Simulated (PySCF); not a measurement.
From one molecule to another.

First species: C3H9Si (charge +1).
Bonds: C1–Si2, Si2–C3, Si2–C4. Hydrogens: H5, H6, H7 on C1; H8, H9, H10 on C3; H11, H12, H13 on C4.

Second species: C8H6FN.
Z-matrix (Å and degrees, PBE0-D3(BJ)/def2-SVP geometry), rows numbered from 1:
```
F 
C   1  1.3208
C   2  1.3771  1  130.91
C   3  1.4149  2  106.80  1   179.91
C   4  1.3908  3  107.88  2    -0.05
C   5  1.4157  4  135.49  3  -179.87
C   6  1.3699  5  120.40  4   179.95
C   7  1.4281  6  119.98  5     0.04
C   8  1.3606  7  120.47  6    -0.06
N   2  1.3581  1  118.90  3   179.86
H   3  1.0873  2  125.33  1    -0.15
H   4  1.0871  3  126.76  2   179.99
H   6  1.0915  5  118.18  4    -0.01
H   7  1.0912  6  120.37  5  -179.97
H   8  1.0907  7  120.67  6   179.92
H   9  1.0899  8  124.68  7   179.99
```

Levels: wB97X-D/def2-SVPD for HOMO energy, LUMO energy, HOMO–LUMO gap, static isotropic polarisability and electronic spatial extent ⟨r²⟩ about the centre of nuclear charge; TDDFT wB97X-D/def2-SVPD for lowest singlet excitation; TDA wB97X-D/def2-SVPD for lowest triplet excitation (Tamm–Dancoff); ΔSCF wB97X-D/def2-SVPD for vertical ionisation energy; PBE0-D3(BJ)/def2-SVP for rotational constant A and rotational constant C. Geometries: PBE0-D3(BJ)/def2-SVP. Each structure is a single optimised conformer of the isolated species, non-relativistic unless stated; the electronic structure was computed with PySCF and density fitting.

Values for the first species:

```
HOMO energy                                                       : -16.59 eV
LUMO energy                                                       : -5.64 eV
HOMO–LUMO gap                                                     : 10.95 eV
Lowest singlet excitation                                         : 5.74 eV
Lowest triplet excitation (Tamm–Dancoff)                          : 5.31 eV
Static isotropic polarisability                                   : 55.4 au
Vertical ionisation energy                                        : 16.97 eV
Electronic spatial extent ⟨r²⟩ about the centre of nuclear charge : 463 bohr²
Rotational constant A                                             : 5.726 GHz
Rotational constant C                                             : 2.973 GHz
```

Problem. Estimate the same properties for the second species, and the change in each.

Solution. 
| property | first | second | second less first |
| --- | --- | --- | --- |
| HOMO energy | -16.59 eV | -7.23 eV | +9.36 eV |
| LUMO energy | -5.64 eV | 0.71 eV | +6.35 eV |
| HOMO–LUMO gap | 10.95 eV | 7.94 eV | -3.01 eV |
| lowest singlet excitation | 5.74 eV | 3.85 eV | -1.89 eV |
| lowest triplet excitation (Tamm–Dancoff) | 5.31 eV | 2.78 eV | -2.53 eV |
| static isotropic polarisability | 55.4 au | 101.3 au | +45.9 au |
| vertical ionisation energy | 16.97 eV | 7.32 eV | -9.65 eV |
| electronic spatial extent ⟨r²⟩ about the centre of nuclear charge | 463 bohr² | 1231 bohr² | +768 bohr² |
| rotational constant A | 5.726 GHz | 2.661 GHz | -3.065 GHz |
| rotational constant C | 2.973 GHz | 0.890 GHz | -2.083 GHz |

On the first: The ΔSCF ionisation energy exceeds −ε(HOMO) by 0.38 eV with wB97X-D. S1 lies 5.21 eV below the HOMO–LUMO gap.

On the second: The 10 singlets span 3.85 to 7.06 eV, and their oscillator strengths add up to 1.17. The polarisability is 15.01 Å³ as a volume (1 au = 0.148185 Å³), or 1.45 au for each of the 70 electrons.

Wall times with 13 to 16 atoms in the input: PBE0-D3(BJ)/def2-SVP geometry optimisation (2 runs), 27 s to 2.2 min each; TDDFT wB97X-D/def2-SVPD (2 runs), 1.8 to 2.5 min each. They ran on one thread (processor not recorded). Each time covers all that its run computed.
